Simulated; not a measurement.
Input:

```yaml
crystal:
  periodic: [false, false, false]
  atoms:
    - { symbol: Si, position_ang: [-0.5243, 0.6359, -0.2261] }
    - { symbol: H, position_ang: [-0.8451, -1.2117, -0.1348] }
    - { symbol: F, position_ang: [-0.1925, 0.3159, -1.7534] }
    - { symbol: F, position_ang: [0.0782, 2.1253, -0.2404] }
    - { symbol: H, position_ang: [-1.7282, 0.8448, 0.5208] }
    - { symbol: H, position_ang: [-0.0751, -1.4847, 0.4049] }
    - { symbol: S, position_ang: [1.2076, -0.5099, 1.2039] }
    - { symbol: H, position_ang: [2.0794, -0.7156, 0.2251] }
basis:
  gaussian: { orbitals: cc-pVDZ }
hamiltonian:
  xc: blyp
relax:
  f_tol: 0.15
  max_steps: 25
  restrain:
    - { distance: [0, 6], at: 2.16, k: 30.0 }
    - { distance: [5, 1], at: 0.62, k: 30.0 }
    - { distance: [0, 1], at: 2.72, k: 30.0 }
    - { distance: [5, 6], at: 2.66, k: 30.0 }
```

Run as:

```bash
$ dft run input.yaml --threads 2 --pin off --max-ram 3072MiB --backend cpu --events-out ev --progress --plain --runs-dir out
```

Hardware: 2 threads of AMD EPYC 9R14 (Zen 4), with other jobs on the host.

Task: Roughly how long does this run take, and how much memory?

Result: 8.5 s, with a peak of 0.15 GiB, for 9 ionic steps.
